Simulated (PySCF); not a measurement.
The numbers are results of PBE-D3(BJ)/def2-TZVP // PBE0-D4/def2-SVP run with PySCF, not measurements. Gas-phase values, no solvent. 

Reference species: [In(H)3(NH3)] (neutral, multiplicity 1).

```yaml
dipole_moment: 4.82 D
HOMO: -6.11 eV
```

Changed species: [In(H)3(CH3CN)] (adduct with CH3CN; the reference has adduct with NH3).

Give the shifts of the dipole moment and HOMO.

the dipole moment rises by 2.30 D, to 7.12 D; the HOMO rises by 0.14 eV, to -5.97 eV.
